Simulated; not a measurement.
A set of 12 reactions (ligand exchange), with CCSD(T)/CBS values in kJ/mol:

```tsv
reaction	ΔE
`[CH3][Al]([F])[O][GeH3]` + CH₃SH → `C[S][Al]([CH3])[F]` + `[OH][GeH3]`	50.6
`NC[SiH](N)F` + NH₃ → `NC[SiH](N)N` + H–F	102.5
`B[O][AlH][CH2]S` + `OCO[SiH3]` → `BOCO[SiH3]` + `[OH][AlH][CH2]S`	-8.6
`BS[SiH2][SiH2]C` + `BS` → `BS[SiH2]C` + `BS[SiH3]`	-50.9
`COB(O)S` + HCl → `COB(O)Cl` + H₂S	-23.3
`F[SiH](F)C[O][AlH2]` + `[NH2][GeH3]` → `F[SiH](F)[NH][GeH3]` + `C[O][AlH2]`	-100.8
`[SH][Ti]([Cl])([Cl])[Cl]` + `C[SeH]` → `C[Se][Ti]([Cl])([Cl])[Cl]` + H₂S	-21.7
`CC([SiH3])I` + `N=C1C[SiH2]1` → `[SiH3]/N=C1\C[SiH2]1` + `CCI`	-38.5
`[NH]=[Mo](=[NH])([NH2])[F]` + H–F → `[NH]=[Mo](=[NH])([F])[F]` + NH₃	-41.9
`N[SiH2]NCO` + HBr → `OCN[SiH2]Br` + NH₃	-42.6
`O[SiH]1[SiH2]S1` + H–F → `F[SiH]1[SiH2]S1` + H₂O	-32.8
`N[SiH2][GeH3]` + `C=N` → `C=N[SiH2][GeH3]` + NH₃	5.9
```

Isolated molecules relaxed with PBE0-D4/def2-TZVP; ΔE leaves out vibrations. CBS: MP2 limit from def2 TZ/QZ plus the TZ coupled-cluster correction, frozen cores. Small cases extrapolate CCSD(T) itself. DFT in def2-TZVPP. B3LYP here is the variant with VWN-RPA as its local correlation; programs differ in this. def2 core potentials past Kr. For Br, Ge, I, Mo, Se, Ti outer-core shells are correlated without core-valence functions, which leaves a few kJ/mol of doubt a bond. Scalar relativity is left out up to krypton. Each species was taken in one conformer, which may not be the lowest.

Question: Give the mean, mean absolute and largest difference (level minus CCSD(T)/CBS, kJ/mol) for: r2SCAN-D4, PBE0-D4, B3LYP-D4, B2PLYP, r2SCAN, PBE0, B3LYP, HF/def2-TZVPP, MP2/def2-TZVPP, SCS-MP2/def2-TZVPP, CCSD(T)/def2-TZVPP, HF/def2-QZVPP, HF/CBS(def2), MP2/CBS(def2). (Estimate.)

Answer: The calculation gave: 
```csv
level,mean,mean absolute,largest
r2SCAN-D4,-0.7,4.3,-17.8
PBE0-D4,0.6,4.3,9.7
B3LYP-D4,0.2,4.2,-10.6
B2PLYP,-0.3,4.3,-12.2
r2SCAN,-0.7,4.5,-19.0
PBE0,0.8,4.4,11.2
B3LYP,0.7,7.0,-17.9
HF/def2-TZVPP,-0.1,12.3,18.3
MP2/def2-TZVPP,-0.9,2.8,-6.9
SCS-MP2/def2-TZVPP,-0.4,3.2,8.2
CCSD(T)/def2-TZVPP,1.2,1.6,4.7
HF/def2-QZVPP,-0.2,13.1,19.0
HF/CBS(def2),-0.2,13.2,19.2
MP2/CBS(def2),-2.1,3.4,-8.9
```

The largest T1 diagnostic in the set is 0.026, for `[SH][Ti]([Cl])([Cl])[Cl]` (customary mark 0.02).

CCSD(T)/CBS is a level of theory with its own doubt, and the functionals carry their triple-zeta basis error, so these figures describe this set and don't rank the functionals.

Wall times of runs on species here (2 to 14 atoms): PBE0-D4/def2-TZVPP single point (42 runs), 0.15 to 12 s each on 2 to 4 threads, plus one NVIDIA H100 GPU for one of the runs; r2SCAN-D4/def2-TZVPP single point (42 runs), 0.45 to 17 s each on 2 to 4 threads, plus one NVIDIA H100 GPU for one of the runs; PBE0-D4/def2-TZVP relaxation (42 runs), 0.6 s to 2.4 min each on 2 to 4 threads, plus one NVIDIA H100 GPU for 4 of the runs; PBE0-D4/def2-TZVP vibrational analysis (30 runs), 0.8 s to 3.7 min each on 2 to 4 threads, plus one NVIDIA H100 GPU for one of the runs. They ran on various AMD EPYC, Arm Neoverse and Intel Xeon processors (where recorded). Some hosts and some GPUs were shared, and the program was a development build.
